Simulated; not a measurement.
Values are calculated unless marked as measured or tabulated.
Isoelectronic series with 45 electrons, each ion in its NIST ground configuration. Level of theory: scalar-relativistic Kohn-Sham, PBE, spin-polarised, spherical densities, finite nucleus; open shells are filled with parallel spins first (spin-orbit coupling, left out, can overturn this in heavy ions); Fermi nuclear charge, rms radius of each element as measured or else 0.836 A^(1/3) + 0.57 fm (a radial shooting solver on a logarithmic mesh with Libxc functionals). Total energies (hartree) and mean radii <r> (bohr) (* marks an orbital that is empty in some or all of the ions):

Rh: configuration [Kr] 4d8 5s1; E (hartree) -4784.06951; 5s down* 3.373; 5s up* 3.239; 4d down 1.598
Cd3+: configuration [Kr] 4d9; E (hartree) -5592.16800; 5s down* 2.282; 5s up* 2.270; 4d down 1.199
Sb6+: configuration [Kr] 4d9; E (hartree) -6472.15564; 5s down* 1.799; 5s up* 1.794; 4d down 0.9754
Xe9+: configuration [Kr] 4d9; E (hartree) -7424.76135; 5s down* 1.511; 5s up* 1.508; 4d down 0.8341
La12+: configuration [Kr] 4d9; E (hartree) -8451.0802; 5s down* 1.312; 5s up* 1.310; 4d down 0.7331
Nd15+: configuration [Kr] 4d9; E (hartree) -9552.4162; 5s down* 1.163; 5s up* 1.162; 4d down 0.6560
Eu18+: configuration [Kr] 4d9; E (hartree) -10730.2215; 5s down* 1.046; 5s up* 1.045; 4d down 0.5946
Dy21+: configuration [Kr] 4d9; E (hartree) -11986.2119; 5s down* 0.9516; 5s up* 0.9507; 4d down 0.5443
Tm24+: configuration [Kr] 4d9; E (hartree) -13322.2828; 5s down* 0.8729; 5s up* 0.8721; 4d down 0.5022
Hf27+: configuration [Kr] 4d9; E (hartree) -14740.4091; 5s down* 0.8061; 5s up* 0.8055; 4d down 0.4663
Re30+: configuration [Kr] 4d9; E (hartree) -16243.0128; 5s down* 0.7485; 5s up* 0.7480; 4d down 0.4354
Pt33+: configuration [Kr] 4d9; E (hartree) -17832.5736; 5s down* 0.6983; 5s up* 0.6978; 4d down 0.4084
Tl36+: configuration [Kr] 4d9; E (hartree) -19511.9779; 5s down* 0.6539; 5s up* 0.6536; 4d down 0.3845
Po39+: configuration [Kr] 4d9; E (hartree) -21284.3261; 5s down* 0.6145; 5s up* 0.6142; 4d down 0.3633
Fr42+: configuration [Kr] 4d9; E (hartree) -23153.0861; 5s down* 0.5791; 5s up* 0.5788; 4d down 0.3443
Th45+: configuration [Kr] 4d9; E (hartree) -25122.4340; 5s down* 0.5470; 5s up* 0.5467; 4d down 0.3272
Np48+: configuration [Kr] 4d9; E (hartree) -27197.3858; 5s down* 0.5178; 5s up* 0.5176; 4d down 0.3116
Cm51+: configuration [Kr] 4d9; E (hartree) -29382.0552; 5s down* 0.4911; 5s up* 0.4909; 4d down 0.2975
Es54+: configuration [Kr] 4d9; E (hartree) -31682.9291; 5s down* 0.4665; 5s up* 0.4663; 4d down 0.2845

Time and hardware: 19 timed runs behind this took 0.18 to 0.28 s of wall time each (median 0.2 s), on one thread (processor not recorded).
